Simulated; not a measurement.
Results of a calculation; reference values are marked as such.
Bh1.25+, configuration [Rn] 5f14 7s2 6d(up 2, down 1.75) (fractional occupations, a model configuration).

Level of theory: scalar-relativistic Kohn-Sham, PBE, spin-polarised, spherical densities, finite nucleus; Fermi nuclear charge, rms radius 5.97 fm (estimated from 0.836 A^(1/3) + 0.57 fm) (a radial shooting solver on a logarithmic mesh with Libxc functionals).

Energy parts (hartree):
| part | energy |
|---|---|
| total | -41479.3605 |
| kinetic | 52902.4392 |
| electron-nucleus | -108712.2996 |
| Hartree | 14955.2744 |
| exchange-correlation | -624.7745 |

Orbitals (lengths in bohr, moments of r in powers of bohr; <r^-3> diverges for s and p1/2; r(90%) holds 90 % of the orbital's charge):
| orbital | occ. | eigenvalue (hartree) | <r^4> | r(90%) | <r^-3> | <r> |
|---|---|---|---|---|---|---|
| 1s up | 1 | -6242.841 | 8.308e-08 | 0.0202 | - | 0.01069 |
| 1s down | 1 | -6242.841 | 8.308e-08 | 0.0202 | - | 0.01069 |
| 2s up | 1 | -1243.197 | 0.00001044 | 0.0707 | - | 0.04483 |
| 2s down | 1 | -1243.197 | 0.00001044 | 0.0707 | - | 0.04483 |
| 2p up | 3 | -963.6815 | 0.00001160 | 0.0725 | 93240 | 0.04412 |
| 2p down | 3 | -963.6813 | 0.00001160 | 0.0725 | 93240 | 0.04412 |
| 3s up | 1 | -328.9880 | 0.0003689 | 0.172 | - | 0.1165 |
| 3s down | 1 | -328.9880 | 0.0003689 | 0.172 | - | 0.1165 |
| 3p up | 3 | -253.8464 | 0.0005119 | 0.187 | 24050 | 0.1247 |
| 3p down | 3 | -253.8463 | 0.0005119 | 0.187 | 24050 | 0.1247 |
| 3d up | 5 | -203.6163 | 0.0004075 | 0.177 | 2257 | 0.1146 |
| 3d down | 5 | -203.6162 | 0.0004075 | 0.177 | 2257 | 0.1146 |
| 4s up | 1 | -91.60614 | 0.006968 | 0.356 | - | 0.2489 |
| 4s down | 1 | -91.60596 | 0.006968 | 0.356 | - | 0.2489 |
| 4p up | 3 | -67.23627 | 0.01076 | 0.397 | 6832 | 0.2757 |
| 4p down | 3 | -67.23610 | 0.01076 | 0.397 | 6832 | 0.2757 |
| 4d up | 5 | -48.09659 | 0.01311 | 0.419 | 600.5 | 0.2847 |
| 4d down | 5 | -48.09639 | 0.01311 | 0.419 | 600.5 | 0.2847 |
| 4f up | 7 | -29.64735 | 0.01239 | 0.415 | 140.4 | 0.2720 |
| 4f down | 7 | -29.64717 | 0.01239 | 0.415 | 140.4 | 0.2720 |
| 5s up | 1 | -22.78961 | 0.1056 | 0.698 | - | 0.4966 |
| 5s down | 1 | -22.78916 | 0.1056 | 0.698 | - | 0.4966 |
| 5p up | 3 | -14.80427 | 0.1872 | 0.807 | 1872 | 0.5696 |
| 5p down | 3 | -14.80389 | 0.1872 | 0.807 | 1872 | 0.5696 |
| 5d up | 5 | -8.00948 | 0.3375 | 0.938 | 142.0 | 0.6490 |
| 5d down | 5 | -8.00911 | 0.3374 | 0.938 | 142.0 | 0.6490 |
| 5f up | 7 | -1.78357 | 1.189 | 1.27 | 21.55 | 0.8292 |
| 5f down | 7 | -1.78253 | 1.186 | 1.27 | 21.56 | 0.8289 |
| 6s up | 1 | -4.03505 | 2.155 | 1.49 | - | 1.051 |
| 6s down | 1 | -4.03291 | 2.152 | 1.49 | - | 1.051 |
| 6p up | 3 | -2.05357 | 5.723 | 1.90 | 324.7 | 1.324 |
| 6p down | 3 | -2.04936 | 5.712 | 1.90 | 325.3 | 1.324 |
| 6d up | 2 | -0.56737 | 38.10 | 3.06 | 12.23 | 2.016 |
| 6d down | 1.75 | -0.56182 | 38.46 | 3.07 | 12.23 | 2.018 |
| 7s up | 1 | -0.62869 | 91.31 | 3.81 | - | 2.648 |
| 7s down | 1 | -0.62414 | 92.22 | 3.82 | - | 2.654 |

The highest occupied level is 6d down at -15.288 eV. The electron density at the nucleus is 2.567e+07 e/bohr^3 (large components only). The spin density at the nucleus is -0.642 e/bohr^3 (1s -0.008, 2s -0.420, 3s 0.156, 4s 0.255, 5s 0.073, 6s -7.558, 7s 6.859). Summed over all electrons, <r^2> = 69.65 bohr^2, which gives a Langevin (diamagnetic) susceptibility term of -55.2 x 10^-6 cm^3/mol.

Run time: the calculation behind this took 0.28 s on one thread (processor not recorded).
